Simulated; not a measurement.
## What each rung costs, and what it gives

Saddle point of CH11NOSi, singlet (CH₆Si ([CH3][SiH3]) + H₂O + NH₃ → CH₆OSi ([CH3][SiH2][OH]) + NH₃ + H₂; bonds formed: Si1–O7, H2–H8, H6–N9; bonds broken: Si1–H2, H6–O7, H8–N9), PBE0-D4/def2-TZVP structure:

```xyz
15
angstrom
Si 0.1616 0.0335 -1.0787
H 0.4600 -0.9410 0.2070
H 0.0147 -1.1766 -1.9584
H -0.4100 1.0527 -2.0999
C 1.9096 0.7441 -0.9910
H -1.4587 -0.0819 1.1233
O -1.1869 0.5929 -0.0217
H -0.3610 -1.2012 1.4288
N -1.2362 -0.8731 1.9273
H 1.9266 1.5541 -0.2533
H 2.6398 -0.0046 -0.6746
H 2.2095 1.1723 -1.9509
H -1.7224 1.2361 -0.4958
H -1.9245 -1.6130 1.9961
H -1.0221 -0.4942 2.8418
```

Barriers are electronic and count from the start structure reached by relaxing down the imaginary mode.

Program: an electronic-structure code. Basis: as named in each row. Cores are frozen in the correlated methods. B3LYP uses VWN-RPA correlation. Extrapolation: Hartree–Fock as exp(−7.88 √X), correlation as X^−2.97.

Times are rough, for one single point on 8 threads of a shared host (Arm Neoverse V1).

The estimate by CCSD(T) at an estimated basis limit (MP2 extrapolated from triple and quadruple zeta, plus CCSD(T) − MP2 in triple zeta) is 1.364 eV.

```json
{"method": "HF", "basis": "STO-3G", "time (s)": "under 1", "barrier (eV)": "2.996", "method less estimate": "1.632"}
{"method": "PBE-D4", "basis": "STO-3G", "time (s)": "under 1", "barrier (eV)": "0.763", "method less estimate": "-0.601"}
{"method": "SPW92", "basis": "def2-SVP", "time (s)": "under 1", "barrier (eV)": "0.373", "method less estimate": "-0.991"}
{"method": "B3LYP-D4", "basis": "6-31G", "time (s)": "under 1", "barrier (eV)": "0.996", "method less estimate": "-0.368"}
{"method": "PBE-D4", "basis": "def2-SVP", "time (s)": "under 1", "barrier (eV)": "0.924", "method less estimate": "-0.440"}
{"method": "PBE0-D4", "basis": "def2-SVP", "time (s)": "under 1", "barrier (eV)": "1.076", "method less estimate": "-0.288"}
{"method": "SPW92", "basis": "def2-TZVPP", "time (s)": "under 1", "barrier (eV)": "0.518", "method less estimate": "-0.846"}
{"method": "PBE-D4", "basis": "def2-TZVPP", "time (s)": "1", "barrier (eV)": "1.043", "method less estimate": "-0.321"}
{"method": "BLYP-D4", "basis": "def2-TZVPP", "time (s)": "2", "barrier (eV)": "1.238", "method less estimate": "-0.126"}
{"method": "BHLYP-D4", "basis": "def2-TZVPP", "time (s)": "2", "barrier (eV)": "1.432", "method less estimate": "0.068"}
{"method": "B3LYP-D4", "basis": "def2-TZVPP", "time (s)": "2", "barrier (eV)": "1.305", "method less estimate": "-0.059"}
{"method": "PBE0-D4", "basis": "def2-TZVPP", "time (s)": "2", "barrier (eV)": "1.157", "method less estimate": "-0.207"}
{"method": "CAM-B3LYP-D4", "basis": "def2-TZVPP", "time (s)": "2", "barrier (eV)": "1.291", "method less estimate": "-0.073"}
{"method": "wB97M-V", "basis": "def2-SVP", "time (s)": "3", "barrier (eV)": "1.177", "method less estimate": "-0.188"}
{"method": "r2SCAN-D4", "basis": "def2-TZVPP", "time (s)": "3", "barrier (eV)": "1.095", "method less estimate": "-0.269"}
{"method": "r2SCAN0-D4", "basis": "def2-TZVPP", "time (s)": "3", "barrier (eV)": "1.181", "method less estimate": "-0.183"}
{"method": "B2PLYP", "basis": "def2-TZVPP", "time (s)": "4", "barrier (eV)": "1.361", "method less estimate": "-0.003"}
{"method": "PBE-QIDH", "basis": "def2-TZVPP", "time (s)": "4", "barrier (eV)": "1.245", "method less estimate": "-0.119"}
{"method": "RPA on PBE", "basis": "def2-TZVPP", "time (s)": "4", "barrier (eV)": "1.450", "method less estimate": "0.086"}
{"method": "CCSD(T)", "basis": "def2-SVP", "time (s)": "4", "barrier (eV)": "1.448", "method less estimate": "0.084"}
{"method": "wB97X-V", "basis": "def2-TZVPP", "time (s)": "4", "barrier (eV)": "1.331", "method less estimate": "-0.033"}
{"method": "B97M-V", "basis": "def2-TZVPP", "time (s)": "6", "barrier (eV)": "1.173", "method less estimate": "-0.191"}
{"method": "wB97M-V", "basis": "def2-TZVPP", "time (s)": "6", "barrier (eV)": "1.299", "method less estimate": "-0.066"}
{"method": "MP2", "basis": "def2-QZVPP", "time (s)": "18", "barrier (eV)": "1.300", "method less estimate": "-0.064"}
{"method": "CCSD(T)", "basis": "def2-TZVPP", "time (s)": "150", "barrier (eV)": "1.379", "method less estimate": "0.015"}
```

All methods are single points on the PBE0-D4 structures.

T1 diagnostic: at most 0.011.

Labels in which every atom is bracketed show which atoms are joined, not bond orders.
